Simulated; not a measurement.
Program: an electronic-structure code.

input.yaml

```yaml
crystal:
  periodic: [false, false, false]
  atoms:
    - { symbol: Al, position_ang: [-1.647363, 0.177206, -0.797739] }
    - { symbol: F, position_ang: [-0.233816, 0.331454, -1.775676] }
    - { symbol: H, position_ang: [-2.483751, -1.160056, -1.065675] }
    - { symbol: H, position_ang: [-2.341393, 1.570965, -0.428793] }
    - { symbol: H, position_ang: [0.398195, -0.175353, 0.709453] }
    - { symbol: "N", position_ang: [-0.616318, -0.276339, 0.945753] }
    - { symbol: H, position_ang: [1.532413, 0.229935, -0.93018] }
    - { symbol: "N", position_ang: [2.317738, 0.139275, -0.268969] }
    - { symbol: H, position_ang: [-0.76437, -1.240979, 1.277823] }
    - { symbol: H, position_ang: [-0.816974, 0.354047, 1.736293] }
    - { symbol: H, position_ang: [2.375271, -0.801068, 0.13169] }
    - { symbol: H, position_ang: [2.280467, 0.850913, 0.466018] }
magnetization:
  spin_polarized: true
  initial_magnetization: 1
basis:
  gaussian: { orbitals: def2-SVP }
hamiltonian:
  xc: blyp
  dispersion: d4
neb:
  order_check: false
  images: 8
  f_tol: 0.05
  max_iterations: 8
  climbing: false
  final_atoms:
    - { symbol: Al, position_ang: [-1.60674331, 0.17138271, -0.7838426] }
    - { symbol: F, position_ang: [-0.19649172, 0.40707924, -1.76388584] }
    - { symbol: H, position_ang: [-2.38906399, -1.18561704, -1.12678719] }
    - { symbol: H, position_ang: [-2.37997553, 1.5378653, -0.45787727] }
    - { symbol: H, position_ang: [0.38883695, -0.19960062, 0.82512196] }
    - { symbol: "N", position_ang: [-0.66942987, -0.26716283, 0.9869177] }
    - { symbol: H, position_ang: [1.48564737, 0.23221272, -0.86793063] }
    - { symbol: "N", position_ang: [1.97430516, 0.03500623, 0.02652727] }
    - { symbol: H, position_ang: [-0.87573591, -1.21669839, 1.33029993] }
    - { symbol: H, position_ang: [-0.91502634, 0.38373359, 1.74725822] }
    - { symbol: H, position_ang: [2.61724835, -0.75009681, -0.1478206] }
    - { symbol: H, position_ang: [2.56652784, 0.8518959, 0.23201705] }
  initial_path:
    images:
      - { positions_ang: [[-1.647363, 0.177206, -0.797739], [-0.233816, 0.331454, -1.775676], [-2.483751, -1.160056, -1.065675], [-2.341393, 1.570965, -0.428793], [0.398195, -0.175353, 0.709453], [-0.616318, -0.276339, 0.945753], [1.532413, 0.229935, -0.93018], [2.317738, 0.139275, -0.268969], [-0.76437, -1.240979, 1.277823], [-0.816974, 0.354047, 1.736293], [2.375271, -0.801068, 0.13169], [2.280467, 0.850913, 0.466018]] }
      - { positions_ang: [[-1.66216439, 0.17781027, -0.78444993], [-0.15459176, 0.33017923, -1.77345019], [-2.4903205, -1.12856321, -1.11276428], [-2.34144565, 1.57412929, -0.49332524], [0.46753929, -0.17268638, 0.71872195], [-0.60652064, -0.28653223, 0.98429737], [1.43213061, 0.22970063, -0.95343588], [2.20995476, 0.11953831, -0.19776847], [-0.74285265, -1.25132918, 1.30852255], [-0.79836951, 0.33463434, 1.77892294], [2.39421565, -0.78582914, 0.09541072], [2.29252381, 0.85894807, 0.42931647]] }
      - { positions_ang: [[-1.67696577, 0.17841454, -0.77116087], [-0.07536752, 0.32890445, -1.77122439], [-2.49689001, -1.09707042, -1.15985356], [-2.3414983, 1.57729357, -0.55785748], [0.53688357, -0.17001975, 0.7279909], [-0.59672328, -0.29672545, 1.02284174], [1.33184821, 0.22946626, -0.97669176], [2.10217151, 0.09980163, -0.12656795], [-0.72133531, -1.26167936, 1.3392221], [-0.77976502, 0.31522168, 1.82155288], [2.4131603, -0.77059027, 0.05913145], [2.30458062, 0.86698313, 0.39261493]] }
      - { positions_ang: [[-1.69176716, 0.17901881, -0.7578718], [0.00385672, 0.32762968, -1.76899858], [-2.50345951, -1.06557763, -1.20694284], [-2.34155095, 1.58045786, -0.62238971], [0.60622786, -0.16735313, 0.73725985], [-0.58692592, -0.30691868, 1.06138611], [1.23156582, 0.22923188, -0.99994764], [1.99438827, 0.08006494, -0.05536742], [-0.69981796, -1.27202954, 1.36992165], [-0.76116054, 0.29580902, 1.86418282], [2.43210494, -0.75535141, 0.02285217], [2.31663742, 0.8750182, 0.3559134]] }
      - { positions_ang: [[-1.70656854, 0.17962308, -0.74458274], [0.08308096, 0.3263549, -1.76677278], [-2.51002901, -1.03408484, -1.25403212], [-2.3416036, 1.58362215, -0.68692195], [0.67557215, -0.1646865, 0.74652881], [-0.57712856, -0.31711191, 1.09993047], [1.13128342, 0.22899751, -1.02320353], [1.88660503, 0.06032825, 0.0158331], [-0.67830062, -1.28237972, 1.4006212], [-0.74255605, 0.27639636, 1.90681276], [2.45104959, -0.74011255, -0.01342711], [2.32869423, 0.88305327, 0.31921187]] }
      - { positions_ang: [[-1.70205524, 0.17897605, -0.74303869], [0.08722811, 0.33475771, -1.76546276], [-2.49950824, -1.03692495, -1.26082237], [-2.34589055, 1.5799444, -0.69015354], [0.67453237, -0.16738068, 0.75938091], [-0.58302988, -0.31609233, 1.10450433], [1.12608724, 0.22925059, -1.01628693], [1.84844582, 0.04874283, 0.04866602], [-0.69067461, -1.27968188, 1.40645197], [-0.75345075, 0.27969487, 1.90803112], [2.47793596, -0.73444908, -0.04448384], [2.36047877, 0.88316248, 0.29321176]] }
      - { positions_ang: [[-1.67822726, 0.17707772, -0.75323967], [0.01629815, 0.35283809, -1.76506853], [-2.47189717, -1.07409798, -1.22731357], [-2.35441179, 1.56942462, -0.63208447], [0.60310851, -0.17543567, 0.77581617], [-0.60462988, -0.30385996, 1.07510767], [1.21597728, 0.22999112, -0.97919785], [1.87991066, 0.04530868, 0.04313134], [-0.73693993, -1.26393601, 1.38741396], [-0.79384465, 0.30570455, 1.86783789], [2.51276406, -0.73836101, -0.07031803], [2.41199104, 0.87534584, 0.27791308]] }
      - { positions_ang: [[-1.65439928, 0.17517938, -0.76344065], [-0.05463181, 0.37091847, -1.7646743], [-2.44428611, -1.111271, -1.19380478], [-2.36293304, 1.55890485, -0.5740154], [0.53168466, -0.18349065, 0.79225143], [-0.62622988, -0.29162758, 1.04571101], [1.30586731, 0.23073166, -0.94210878], [1.91137549, 0.04187453, 0.03759665], [-0.78320526, -1.24819013, 1.36837595], [-0.83423855, 0.33171423, 1.82764467], [2.54759215, -0.74227294, -0.09615222], [2.4635033, 0.86752919, 0.2626144]] }
      - { positions_ang: [[-1.6305713, 0.17328105, -0.77364163], [-0.12556176, 0.38899885, -1.76428007], [-2.41667505, -1.14844402, -1.16029598], [-2.37145428, 1.54838507, -0.51594633], [0.46026081, -0.19154564, 0.8086867], [-0.64782987, -0.27939521, 1.01631435], [1.39575734, 0.23147219, -0.9050197], [1.94284033, 0.03844038, 0.03206196], [-0.82947058, -1.23244426, 1.34933794], [-0.87463245, 0.35772391, 1.78745144], [2.58242025, -0.74618488, -0.12198641], [2.51501557, 0.85971255, 0.24731572]] }
      - { positions_ang: [[-1.60674331, 0.17138271, -0.7838426], [-0.19649172, 0.40707924, -1.76388584], [-2.38906399, -1.18561704, -1.12678719], [-2.37997553, 1.5378653, -0.45787727], [0.38883695, -0.19960062, 0.82512196], [-0.66942987, -0.26716283, 0.9869177], [1.48564737, 0.23221272, -0.86793063], [1.97430516, 0.03500623, 0.02652727], [-0.87573591, -1.21669839, 1.33029993], [-0.91502634, 0.38373359, 1.74725822], [2.61724835, -0.75009681, -0.1478206], [2.56652784, 0.8518959, 0.23201705]] }
```

Run as:

```bash
$ dft run input.yaml --threads 2 --pin off --max-ram 3072MiB --backend cpu --events-out ev --progress --plain --runs-dir out
```

Task: Does this input run?

Result: The program refused the input.

```
Error: a molecule whose nuclei and cores have a total charge of 44 cannot have a net charge of 0 together with 1 unpaired electrons
```

The BLYP-D4/def2-SVP path search behind this (12 atoms in its input) lasted 0.05 s of wall time on 2 threads of AMD EPYC 7B13 (Zen 3). The host was shared, so the time is rough. The program was a development build.
